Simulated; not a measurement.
Results of a calculation; reference values are marked as such.
Species: Al+. Configuration: [Ne] 3s2 (the NIST ground configuration).

Code: a radial shooting solver on a logarithmic mesh with Libxc functionals. Model: scalar-relativistic Kohn-Sham, r2SCAN, spin-polarised, spherical densities, finite nucleus; meta-GGA in the generalised Kohn-Sham scheme; Fermi nuclear charge, rms radius 3.061 fm.

Energy parts (eV):
| part | energy |
|---|---|
| total | -6600.791 |
| kinetic | 6613.524 |
| electron-nucleus | -15687.963 |
| Hartree | 2973.213 |
| exchange-correlation | -499.564 |

Orbitals (lengths in bohr, moments of r in powers of bohr; r(max) is where P^2 peaks):
orbital,occ.,eigenvalue (eV),<1/r>,r(max)
1s,2,-1529.934,12.63,0.07838
2s,2,-120.1104,2.350,0.4955
2p,6,-79.8117,2.212,0.4294
3s,2,-14.9623,0.5560,2.026
3p,0,-8.8627,0.4613,2.397

The highest occupied level is 3s at -14.962 eV. The electron density at the nucleus is 1504 e/bohr^3 (large components only). The density falls to 0.001 e/bohr^3 at r = 3.91 bohr. For comparison, the ionisation energy in NIST's Atomic Spectra Database is 18.829 eV (measured). In exact Kohn-Sham theory the highest level is minus the ionisation energy, but local and semilocal functionals leave it too shallow, through self-interaction and a potential that decays too fast; potentials with the right tail come closer. Summed over all electrons, <r^2> = 16.90 bohr^2, which gives a Langevin (diamagnetic) susceptibility term of -13.4 x 10^-6 cm^3/mol.

The run behind this took 0.17 s on one thread (processor not recorded).
